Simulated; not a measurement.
A geometry relaxed with B3LYP-D3(BJ)/def2-TZVPD, charge -1, multiplicity 3:

```xyz
8

C      2.3893    -0.4299     0.8614
C      1.1477    -0.4347     0.5928
B     -0.2688    -0.4255     0.4322
C     -1.4216     0.3700    -0.2968
H      3.3300    -0.8305     0.5213
H     -1.0212     1.1808    -0.9291
H     -2.1233     0.8363     0.4069
H     -2.0321    -0.2664    -0.9490
```

### Question
Write the SMILES and the bond lengths and angles.

### Answer
`C#C[B-]C`
Bonded distances (Å): C1–C2 1.270, C1–H5 1.077, C2–B3 1.426, B3–C4 1.579, C4–H6 1.103, C4–H7 1.098, C4–H8 1.097. Bond angles (°): C2–C1–H5 141.7, C1–C2–B3 174.2, C2–B3–C4 141.3, B3–C4–H6 111.7, B3–C4–H7 112.6, B3–C4–H8 112.9, H6–C4–H7 106.7, H6–C4–H8 106.7, H7–C4–H8 105.8.
